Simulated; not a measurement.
Species: the nobelium ion No55+. Configuration: [Kr] 4d10 4f1.

Calculated with a radial shooting solver on a logarithmic mesh with Libxc functionals: Dirac Kohn-Sham, relativistic LDA (MacDonald-Vosko exchange, VWN5 correlation), spin-unpolarised, spherical densities, finite nucleus; open shells fill j = l - 1/2 first; Fermi nuclear charge, rms radius 5.9 fm (estimated from 0.836 A^(1/3) + 0.57 fm).

Energy parts (eV):
| part | energy |
|---|---|
| total | -937641.77 |
| kinetic | 1234206.14 |
| electron-nucleus | -2355938.65 |
| Hartree | 193464.29 |
| exchange-correlation | -9373.55 |

Orbitals (lengths in bohr, moments of r in powers of bohr; <r^-3> diverges for s and p1/2):
| orbital | occ. | eigenvalue (eV) | <r^4> | <r> | <r^-3> |
|---|---|---|---|---|---|
| 1s1/2 | 2 | -151049.7 | 1.131e-07 | 0.01169 | - |
| 2s1/2 | 2 | -31684.36 | 0.00001446 | 0.04810 | - |
| 2p1/2 | 2 | -30805.66 | 7.948e-06 | 0.03828 | - |
| 2p3/2 | 4 | -24433.28 | 0.00001818 | 0.04990 | 51160 |
| 3s1/2 | 2 | -10308.60 | 0.0004971 | 0.1251 | - |
| 3p1/2 | 2 | -9903.584 | 0.0004104 | 0.1166 | - |
| 3p3/2 | 4 | -8369.409 | 0.0007327 | 0.1367 | 13590 |
| 3d3/2 | 4 | -7746.281 | 0.0004463 | 0.1170 | 2441 |
| 3d5/2 | 6 | -7453.059 | 0.0005219 | 0.1227 | 1762 |
| 4s1/2 | 2 | -4551.292 | 0.007806 | 0.2568 | - |
| 4p1/2 | 2 | -4365.370 | 0.007479 | 0.2517 | - |
| 4p3/2 | 4 | -3874.845 | 0.01171 | 0.2832 | 4523 |
| 4d3/2 | 4 | -3591.198 | 0.01043 | 0.2707 | 813.0 |
| 4d5/2 | 6 | -3497.768 | 0.01164 | 0.2790 | 574.4 |
| 4f5/2 | 1 | -3157.693 | 0.007989 | 0.2512 | 161.2 |
| 4f7/2 | 0 | -3128.021 | 0.008387 | 0.2549 | 149.6 |

The highest occupied level is 4f5/2 at -3157.7 eV. The electron density at the nucleus is 1.418e+07 e/bohr^3. The density falls to 0.001 e/bohr^3 at r = 0.80 bohr. Summed over all electrons, <r^2> = 1.947 bohr^2, which gives a Langevin (diamagnetic) susceptibility term of -1.54 x 10^-6 cm^3/mol.

Timing: the run behind this took 0.1 s (wall time) on one thread (processor not recorded).
